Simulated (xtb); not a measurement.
xtb input (GFN2-xTB):

```bash
xtb mol.xyz --gfn 2 --ohess tight --chrg 0 --uhf 1
```
mol.xyz:
```
8

Br     1.42664616    -0.39805098     0.18602857
C     -0.32392963     0.25715583    -0.06338864
C     -0.87069893     1.47288434    -0.26633244
C     -2.20573534     1.22039315    -0.38660118
C     -2.53886203    -0.10303064    -0.21857023
O     -1.27408935    -0.69094525    -0.00144554
H     -0.28122669     2.37519428    -0.43891172
H     -3.40721983    -0.68585822    -0.21698819
```

Output:

```
           -------------------------------------------------
          |                Calculation Setup                |
           -------------------------------------------------

           -------------------------------------------------
          |                 G F N 2 - x T B                 |
           -------------------------------------------------

        Reference                      10.1021/acs.jctc.8b01176
      * Hamiltonian:
        H0-scaling (s, p, d)           1.850000    2.230000    2.230000
        zeta-weighting                 0.500000
      * Dispersion:
        s8                             2.700000
        a1                             0.520000
        a2                             5.000000
        s9                             5.000000
      * Repulsion:
        kExp                           1.500000    1.000000
        rExp                           1.000000
      * Coulomb:
        alpha                          2.000000
        third order                    shell-resolved
        anisotropic                    true
        a3                             3.000000
        a5                             4.000000
        cn-shift                       1.200000
        cn-exp                         4.000000
        max-rad                        5.000000

          ...................................................
          :                      SETUP                      :
          :.................................................:
          :  # basis functions                  32          :
          :  # atomic orbitals                  31          :
          :  # shells                           15          :
          :  # electrons                        31          :
          :  max. iterations                   250          :
          :  Hamiltonian                  GFN2-xTB          :
          :  restarted?                      false          :
          :  GBSA solvation                  false          :
          :  PC potential                    false          :
          :  electronic temp.          300.0000000     K    :
          :  accuracy                    1.0000000          :
          :  -> integral cutoff          0.2500000E+02      :
          :  -> integral neglect         0.1000000E-07      :
          :  -> SCF convergence          0.1000000E-05 Eh   :
          :  -> wf. convergence          0.1000000E-03 e    :
          :  Broyden damping             0.4000000          :
          :  net charge                          0          :
          :  unpaired electrons                  1          :
          ...................................................

 iter      E             dE          RMSdq      gap      omega  full diag
   1    -17.7562086 -0.177562E+02  0.606E+00    3.61       0.0  T
   2    -17.7688073 -0.125987E-01  0.431E+00    3.03       1.0  T
   3    -17.7525007  0.163066E-01  0.188E+00    3.72       1.0  T
   4    -17.7789975 -0.264967E-01  0.582E-01    3.27       1.0  T
   5    -17.7791694 -0.171925E-03  0.389E-01    3.27       1.0  T
   6    -17.7791570  0.124207E-04  0.238E-01    3.32       1.0  T
[...]

 * 7 selected distances

     #   Z          #   Z                                           value/Å
Molecule has the following symmetry elements: (sigma)
It seems to be the Cs point group
     1  35 Br       2   6 C                                       1.8644608 (max)
     2   6 C        3   6 C                                       1.3670103
     4   6 C        5   6 C                                       1.3498864
     2   6 C        6   8 O                                       1.3439138
     5   6 C        6   8 O                                       1.3573945
     3   6 C        7   1 H                                       1.0683123 (min)
     5   6 C        8   1 H                                       1.0692358

 * 4 distinct bonds (by element types)

   Z      Z             #   av. dist./Å        max./Å        min./Å
   1 H    6 C           2     1.0687741     1.0692358     1.0683123
   6 C    6 C           2     1.3584484     1.3670103     1.3498864
   6 C    8 O           2     1.3506541     1.3573945     1.3439138
   6 C   35 Br          1     1.8644608     1.8644608     1.8644608

           -------------------------------------------------
          |               Frequency Printout                |
           -------------------------------------------------
 projected vibrational frequencies (cm⁻¹)
eigval :       -0.00    -0.00    -0.00     0.00     0.00     0.00
eigval :      193.85   232.67   344.65   522.27   563.43   742.08
eigval :      801.39   819.25   868.17  1017.61  1071.56  1143.50
eigval :     1178.19  1316.79  1422.64  1523.06  3198.94  3210.22
 reduced masses (amu)
   1: 14.89   2: 14.72   3: 62.59   4: 52.63   5: 64.36   6: 25.45   7: 15.80   8: 19.92
   9: 41.42  10: 11.94  11: 12.21  12:  2.60  13:  3.21  14: 11.78  15: 13.31  16:  4.39
  17:  8.37  18:  7.80  19: 12.50  20: 10.94  21: 11.61  22: 11.66  23:  1.90  24:  1.92
 IR intensities (km·mol⁻¹)
   1:  0.13   2:  0.37   3:  0.15   4:  0.41   5:  0.21   6:  0.11   7:  1.56   8:  1.14
   9:  5.37  10:  3.45  11:  2.98  12: 17.35  13:  6.46  14:  8.08  15: 11.27  16: 28.12
  17: 11.59  18: 17.49  19: 17.12  20:  9.77  21: 52.75  22:  3.92  23:  0.27  24:  4.57
 Raman intensities (Ä⁴*amu⁻¹)
   1:  0.00   2:  0.00   3:  0.00   4:  0.00   5:  0.00   6:  0.00   7:  0.00   8:  0.00
   9:  0.00  10:  0.00  11:  0.00  12:  0.00  13:  0.00  14:  0.00  15:  0.00  16:  0.00
  17:  0.00  18:  0.00  19:  0.00  20:  0.00  21:  0.00  22:  0.00  23:  0.00  24:  0.00
 output can be read by thermo (or use thermo option).
 writing <g98.out> molden fake output.
 recommended (thermochemical) frequency scaling factor: 1.0
           -------------------------------------------------
          |             Thermodynamic Functions             |
           -------------------------------------------------

cs  symmetry found (for desy threshold:  0.10E+00) used in thermo

          ...................................................
          :                      SETUP                      :
          :.................................................:
          :  # frequencies                          18      :
          :  # imaginary freq.                       0      :
          :  linear?                             false      :
          :  only rotor calc.                    false      :
          :  symmetry                               cs      :
          :  rotational number                       1      :
          :  scaling factor                  1.0000000      :
          :  rotor cutoff                   50.0000000 cm⁻¹ :
          :  imag. cutoff                  -20.0000000 cm⁻¹ :
          :.................................................:

    mode    ω/cm⁻¹     T·S(HO)/kcal·mol⁻¹    T·S(FR)/kcal·mol⁻¹   T·S(vib)
   ------------------------------------------------------------------------
       1    193.85    -0.65315 ( 99.56%)    -0.65503 (  0.44%)    -0.65316
       2    232.67    -0.55404 ( 99.79%)    -0.60098 (  0.21%)    -0.55414
   ------------------------------------------------------------------------

   temp. (K)  partition function   enthalpy   heat capacity  entropy
                                   cal/mol     cal/K/mol   cal/K/mol   J/K/mol
 298.15  VIB   3.90                 1424.718     11.530      7.486
Note: The following floating-point exceptions are signalling: IEEE_UNDERFLOW_FLAG IEEE_DENORMAL
normal termination of xtb
         ROT  0.216E+06              888.752      2.981     27.393
         INT  0.844E+06             2313.471     14.511     34.878
         TR   0.171E+28             1481.254      4.968     40.827
         TOT                        3794.7247    19.4792    75.7052   316.7506

       T/K    H(0)-H(T)+PV         H(T)/Eh          T*S/Eh         G(T)/Eh
   ------------------------------------------------------------------------
    298.15    0.604728E-02    0.519986E-01    0.359700E-01    0.160286E-01
   ------------------------------------------------------------------------

         :::::::::::::::::::::::::::::::::::::::::::::::::::::
         ::                  THERMODYNAMIC                  ::
         :::::::::::::::::::::::::::::::::::::::::::::::::::::
         :: total free energy         -17.583786432917 Eh   ::
         ::.................................................::
         :: total energy              -17.599815000475 Eh   ::
         :: zero point energy           0.045951277909 Eh   ::
         :: G(RRHO) w/o ZPVE           -0.029922710352 Eh   ::
         :: G(RRHO) contrib.            0.016028567557 Eh   ::
         :::::::::::::::::::::::::::::::::::::::::::::::::::::

optimized geometry written to: xtbopt.xyz

           -------------------------------------------------
          | TOTAL ENERGY              -17.599815000475 Eh   |
          | TOTAL ENTHALPY            -17.547816443834 Eh   |
          | TOTAL FREE ENERGY         -17.583786432917 Eh   |
          | GRADIENT NORM               0.000175881270 Eh/α |
          | HOMO-LUMO GAP               3.591633330212 eV   |
           -------------------------------------------------

------------------------------------------------------------------------
------------------------------------------------------------------------
 total:
 SCF:
 ANC optimizer:
 analytical hessian:
```
